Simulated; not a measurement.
# Telling isomers of CH6F2SiSn apart by their spectra

These gas-phase data were calculated for one isomer of CH6F2SiSn at PBE0-D3(BJ)/def2-SVP (harmonic, unscaled wavenumbers; equilibrium rotational constants with average atomic masses):

```
rotational constants            : 3.434, 1.063, 1.046 GHz
all wavenumbers above 1500 cm⁻¹ : 3199, 3198, 3078, 2256, 1926, 1922
```

Candidates:

(1) `[CH3][SnH2][SiH](F)F`, a singlet
(2) `C[Si](F)(F)[SnH3]`, a singlet
(3) `F[SiH](F)[CH2][SnH3]`, a singlet

**Question.** Which structure fits?

**Answer.** Candidate (1). The band at 2256 cm⁻¹ lies where the Si–H stretch is expected; (2) has no mode between 2000 and 2380 cm⁻¹. 2 modes lie between 1650 and 2000 cm⁻¹, one for each Sn–H bond, while (3) has 3.

The same quantities for all candidates:

```
     rotational constants (GHz)         wavenumbers above 1500 cm⁻¹  E above the lowest, PBE0-D3(BJ)/def2-SVP (kcal/mol)
(1)         3.434, 1.063, 1.046  3199, 3198, 3078, 2256, 1926, 1922                                                  9.8
(2)       3.489, 0.9889, 0.9768  3174, 3170, 3060, 1946, 1936, 1931                                                  0.0
(3)       5.917, 0.8011, 0.7377  3166, 3092, 2305, 1960, 1944, 1939                                                  8.5
```

Harmonic stretches to hydrogen usually lie a few per cent above observed fundamentals. Each candidate is one conformer. Atoms past krypton carry core potentials. Programs: an electronic-structure code.

Timing: 6 timed runs behind this (inputs of 11 atoms) took 26 s to 3 min of wall time each (median 2 min), on 2 threads of Arm Neoverse V2. Launch command: `dft run input.yaml --threads 2 --pin off --max-ram 4350MiB --events-out events.jsonl --progress --plain --runs-dir runs`. The hosts were shared, and the program was a development build.
